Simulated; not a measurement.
Geometry (Å), basis def2-TZVPD:
```xyz
15

C     -0.52260     1.41381    -0.54710
C     -0.47629    -0.00863    -0.10906
C     -1.76113    -0.73759     0.07712
C      0.73654    -0.51459     0.60260
N      1.98104    -0.12298    -0.06788
H      0.47083     1.78409    -0.79625
H     -0.92322     2.06075     0.25153
H     -1.18221     1.54699    -1.40902
H     -1.61418    -1.81869     0.13334
H     -2.46315    -0.52642    -0.73370
H     -2.26848    -0.43755     1.00950
H      0.63649    -1.60091     0.74420
H      0.77768    -0.08277     1.61760
H      2.05417    -0.58676    -0.96638
H      2.78573    -0.39586     0.48307
```

Output of a run of the program:

```
WARN dft: RAYON_NUM_THREADS=12 ignored (pool sized by the plan → 12); use --threads N
Functional definition: r2SCAN0
integrals: 0.20 GiB planned
1385 factors; their error is unknown
0.44 GiB of the device are held for the grids
1.52 GiB of device memory are held for the factors and their scratch space
mean field: 2.15 GiB planned
mean field evaluation 1: about -5786.7375 eV, gradient 5.0e1 eV
mean field evaluation 2: about -5783.1291 eV, gradient 5.6e1 eV
mean field evaluation 4: about -5797.9715 eV, gradient 2.4e0 eV
mean field evaluation 8: about -5798.0060 eV, gradient 9.1e-2 eV
mean field evaluation 16: about -5797.9798 eV, gradient 1.3e-3 eV
mean field -5797.97979961 eV, -213.0718276240 hartree, gradient 4.0e-5 eV, S^2 0.758215; 0 other end points of the search recorded, 0 dependent functions left out
the calculation of the forces begins
reference -5797.97981472 eV, -213.0718281791 hartree; 21, 20 occupied and 254, 255 virtual orbitals, 1385 factors
Total energy: -5797.97981472 eV, -213.0718281791 hartree
Atom 0 at    -0.522596     1.413808    -0.547103 Å, force    -0.033863    -0.013307     0.061667 eV/Å
Atom 1 at    -0.476289    -0.008633    -0.109065 Å, force     0.012360     0.013347    -0.011933 eV/Å
Atom 2 at    -1.761134    -0.737588     0.077120 Å, force     0.005708     0.037829     0.053807 eV/Å
Atom 3 at     0.736535    -0.514592     0.602595 Å, force     0.145478     0.078788    -0.041883 eV/Å
Atom 4 at     1.981035    -0.122978    -0.067880 Å, force    -0.131666    -0.193991     0.060187 eV/Å
Atom 5 at     0.470830     1.784094    -0.796253 Å, force    -0.102210    -0.048129     0.023077 eV/Å
Atom 6 at    -0.923220     2.060753     0.251528 Å, force     0.057106    -0.100657    -0.106804 eV/Å
Atom 7 at    -1.182215     1.546989    -1.409019 Å, force     0.083612    -0.031036     0.100282 eV/Å
Atom 8 at    -1.614184    -1.818694     0.133335 Å, force    -0.007212     0.126097    -0.013616 eV/Å
Atom 9 at    -2.463150    -0.526417    -0.733702 Å, force     0.097628    -0.019690     0.088116 eV/Å
Atom 10 at    -2.268477    -0.437547     1.009497 Å, force     0.082550    -0.035913    -0.129847 eV/Å
Atom 11 at     0.636494    -1.600911     0.744201 Å, force     0.015850     0.118632    -0.035447 eV/Å
Atom 12 at     0.777682    -0.082774     1.617603 Å, force    -0.010620    -0.048716    -0.134319 eV/Å
Atom 13 at     2.054168    -0.586757    -0.966381 Å, force    -0.013840     0.083884     0.216215 eV/Å
Atom 14 at     2.785728    -0.395864     0.483068 Å, force    -0.200881     0.032862    -0.129501 eV/Å
Dipole moment:     0.016211    -0.226648     0.063492 e Å
```

Question: Write an input that produces this run.

Answer: One answer among several that fit: 
Input:
```yaml
crystal:
  periodic: [false, false, false]
  atoms:
    - {symbol: C, position_ang: [-0.52259556, 1.41380818, -0.54710335]}
    - {symbol: C, position_ang: [-0.47628879, -0.00863254, -0.10906475]}
    - {symbol: C, position_ang: [-1.76113446, -0.73758789, 0.07712034]}
    - {symbol: C, position_ang: [0.73653517, -0.51459163, 0.60259510]}
    - {symbol: N, position_ang: [1.98103512, -0.12297846, -0.06787998]}
    - {symbol: H, position_ang: [0.47082954, 1.78409374, -0.79625337]}
    - {symbol: H, position_ang: [-0.92322001, 2.06075267, 0.25152764]}
    - {symbol: H, position_ang: [-1.18221459, 1.54698921, -1.40901904]}
    - {symbol: H, position_ang: [-1.61418387, -1.81869408, 0.13333524]}
    - {symbol: H, position_ang: [-2.46315045, -0.52641688, -0.73370246]}
    - {symbol: H, position_ang: [-2.26847651, -0.43754736, 1.00949665]}
    - {symbol: H, position_ang: [0.63649361, -1.60091063, 0.74420106]}
    - {symbol: H, position_ang: [0.77768246, -0.08277357, 1.61760298]}
    - {symbol: H, position_ang: [2.05416823, -0.58675710, -0.96638075]}
    - {symbol: H, position_ang: [2.78572766, -0.39586353, 0.48306804]}
basis:
  gaussian:
    orbitals: def2-TZVPD
hamiltonian:
  xc: {name: r2SCAN0}
magnetization: {spin_polarized: true, initial_magnetization: 1}
output: {forces: true}
```
